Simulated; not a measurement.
Consider the redistribution: `[OH][GaH][SeH]` + `O[SiH2]C#[C][GeH3]` → `[GaH2][SeH]` + `O[SiH2]C#[C][GeH2][OH]`.

Computed with an electronic-structure code on PBE0-D4/def2-TZVP structures; ΔE is electronic, products minus reactants. CCSD(T)/CBS is the MP2 limit (def2-TZVPP, def2-QZVPP) plus CCSD(T) − MP2 in def2-TZVPP, frozen cores. DFT in def2-TZVPP. B3LYP here is the variant with VWN-RPA as its local correlation; programs differ in this. For Ga, Ge, Se outer-core shells are correlated without core-valence functions, which leaves a few kJ/mol of doubt a bond. Scalar relativity is left out up to krypton. One conformer a species, not always the lowest.

`[OH][GaH][SeH]`:

Cartesian coordinates in Å:
```
O -0.274 -0.934 -1.260
Ga 0.476 -0.577 0.317
Se 0.056 1.471 1.343
H -0.831 -0.235 -1.609
H 1.390 -1.654 0.954
H -0.817 1.929 0.254
```

`O[SiH2]C#[C][GeH3]`:

Cartesian coordinates in Å:
```
O 2.895 1.092 0.250
Si 1.609 1.337 -0.741
C 0.169 0.337 -0.223
C -0.783 -0.339 0.112
Ge -2.278 -1.387 0.644
H 3.174 0.188 0.403
H 1.914 0.966 -2.147
H 1.284 2.775 -0.641
H -2.500 -2.490 -0.398
H -3.508 -0.476 0.727
H -1.976 -2.003 2.015
```

`[GaH2][SeH]`:

Cartesian coordinates in Å:
```
Ga -0.560 -0.332 0.319
Se 0.936 0.168 -1.385
H -0.409 0.415 1.681
H -1.632 -1.408 -0.036
H 1.665 1.157 -0.580
```

`O[SiH2]C#[C][GeH2][OH]`:

```xyz
12

O    -2.354   -0.672   -2.185
Si   -0.724   -0.856   -2.225
C     0.039   -0.353   -0.638
C     0.531   -0.035    0.426
Ge    1.312    0.502    2.081
O     0.382    1.862    2.741
H    -2.833   -1.076   -1.460
H    -0.239    0.020   -3.312
H    -0.324   -2.265   -2.467
H     2.768    0.912    1.811
H     1.187   -0.608    3.124
H     0.256    2.568    2.102
```

| level | ΔE (kcal/mol) | difference from CCSD(T)/CBS |
| --- | --- | --- |
| PBE-D4 | 8.9 | -0.2 |
| r2SCAN-D4 | 8.9 | -0.2 |
| PBE0-D4 | 8.4 | -0.7 |
| B3LYP-D4 | 8.5 | -0.6 |
| ωB97X-V | 8.2 | -0.9 |
| ωB97M-V | 8.1 | -1.0 |
| B2PLYP | 8.8 | -0.3 |
| PBE | 8.9 | -0.2 |
| r2SCAN | 8.9 | -0.2 |
| PBE0 | 8.4 | -0.7 |
| B3LYP | 8.5 | -0.6 |
| HF/def2-TZVPP | 6.6 | -2.5 |
| MP2/def2-TZVPP | 9.1 | 0.0 |
| SCS-MP2/def2-TZVPP | 8.7 | -0.4 |
| CCSD/def2-TZVPP | 8.5 | -0.6 |
| CCSD(T)/def2-TZVPP | 8.7 | -0.4 |
| HF/def2-QZVPP | 6.7 | -2.4 |
| MP2/def2-QZVPP | 9.4 | 0.3 |
| SCS-MP2/def2-QZVPP | 8.9 | -0.2 |
| HF/CBS(def2) | 6.7 | -2.4 |
| MP2/CBS(def2) | 9.6 | 0.5 |
| CCSD/CBS(def2) | 8.9 | -0.2 |
| CCSD(T)/CBS | 9.1 | 0 |

Largest T1 diagnostic among the species: 0.013.

In def2-TZVPP, CCSD(T) changes the Hartree–Fock value by +2.1 kcal/mol (the triples alone add +0.2 kcal/mol) and MP2 changes it by +2.5 kcal/mol.

CCSD(T)/CBS has its own doubt, a few kJ/mol and more with outer-core shells, so smaller differences from it don't rank the levels.

Wall times of runs on species here (5 to 12 atoms): PBE-D4/def2-TZVPP single point (4 runs), 1.6 to 2.1 s each on 2 to 4 threads, plus one NVIDIA H100 GPU for one of the runs; r2SCAN-D4/def2-TZVPP single point (4 runs), 2.4 to 4.1 s each on 2 to 4 threads, plus one NVIDIA H100 GPU for one of the runs; MP2/def2-QZVPP single point (4 runs), 4.4 to 21 s each on 2 to 4 threads, plus one NVIDIA H100 GPU for one of the runs; PBE0-D4/def2-TZVP vibrational analysis (3 runs), 51 s to 2.4 min each on 2 to 4 threads. They ran on various AMD EPYC, Arm Neoverse and Intel Xeon processors (where recorded). Some hosts and some GPUs were shared, and the program was a development build.
